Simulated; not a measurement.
An input meant for the cluster Hg₂O⁺ (charge 1, doublet).

```yaml
crystal:
  periodic: [false, false, false]
  atoms:
    - {symbol: Hg, position_ang: [0.425265, 1.315983, -1.262534]}
    - {symbol: Hg, position_ang: [-0.509333, -0.848838, 1.589509]}
    - {symbol: O, position_ang: [0.084068, -0.467134, -0.326984]}
basis:
  gaussian: {orbitals: def2-mTZVP}
total_charge: 1
magnetization: {spin_polarized: true, initial_magnetization: 11}
hamiltonian: {xc: {name: B97}}
scf: {lower_state_search: off}
```

```sh
$ dft run in.yaml --threads 4 --pin off --events-out ev --progress --plain --max-ram 3916MiB
```

Shortened log:

```
Functional definition: B97
1020 factors; integrals over basis functions are off by at most 5.5e-4 eV
mean field evaluation 1: about -10342.1119 eV, gradient 2.5e1 eV
mean field evaluation 2: about -10282.6291 eV, gradient 1.2e2 eV
mean field evaluation 4: about -10347.6856 eV, gradient 1.7e1 eV
mean field evaluation 8: about -10349.3984 eV, gradient 4.6e-1 eV
mean field evaluation 16: about -10349.4001 eV, gradient 1.8e-3 eV
mean field evaluation 32: about -10349.4001 eV, gradient 5.5e-6 eV
mean field -10349.40014203 eV, -380.3334401444 hartree, gradient 5.5e-6 eV, S^2 35.758567; 0 other end points of the search recorded, 0 dependent functions left out
reference -10349.40019795 eV, -380.3334421992 hartree; 29, 18 occupied and 67, 78 virtual orbitals, 1020 factors
Total energy: -10349.40019795 eV, -380.3334421992 hartree
Checks for a lower state left out: stability, starts, cluster_reference, orbital_swaps, neighbouring_geometries, increment
```

Problem. What is wrong with this run?

Solution. The spin is set far too high (11 unpaired electrons typed, 1 in the doublet as meant). Self-consistency was reached. The result belongs to that input, not to the species as meant.

Timing: the calculation behind this (3 atoms in its input) took 4.3 s of wall time on 4 threads of Arm Neoverse V2. The host was shared with other jobs. The program was a development build.
